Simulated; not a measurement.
Values are calculated unless marked as measured or tabulated.
Q: No I, configuration [Rn] 5f14 7s2. Level of theory: scalar-relativistic Kohn-Sham, LDA (Slater exchange, Perdew-Wang correlation), spin-polarised, spherical densities, point nucleus; hard spherical wall at 3 bohr (a radial shooting solver on a logarithmic mesh with Libxc functionals). Some entries of the table are withheld. Estimate them.

orbital,occ.,eigenvalue (eV),<r^2> (bohr^2),<1/r> (bohr^-1)
1s,2,-150345.2,0.0001916,151.3
2s,2,-29274.57,0.002826,(1)
2p,6,-23228.59,0.002708,27.62
3s,2,-7606.624,0.01819,12.95
3p,6,-5969.499,0.02053,10.74
3d,10,-4787.383,0.01728,9.830
4s,2,-2031.229,0.08224,(2)
4p,6,-1499.902,0.09956,4.811
4d,10,-1049.742,0.1075,4.335
4f,14,-599.9846,0.1007,3.995
5s,2,-455.1162,0.3315,2.641
5p,6,-283.4328,0.4338,2.219
5d,10,-127.9039,0.5861,1.862
6s,2,-47.8459,1.643,1.093
6p,6,-9.8492,2.451,0.8489
5f,14,11.6698,1.279,1.278
6d,0,24.3472,3.378,0.6882
7s,2,33.9122,3.964,0.7115
7p,0,60.2177,3.900,0.7580
6f,0,62.6224,3.837,0.7485

A: 
(1) 2s <1/r> (bohr^-1): 35.65
(2) 4s <1/r> (bohr^-1): 5.673

Timing: the run behind this took 0.36 s of wall time on one thread (processor not recorded).
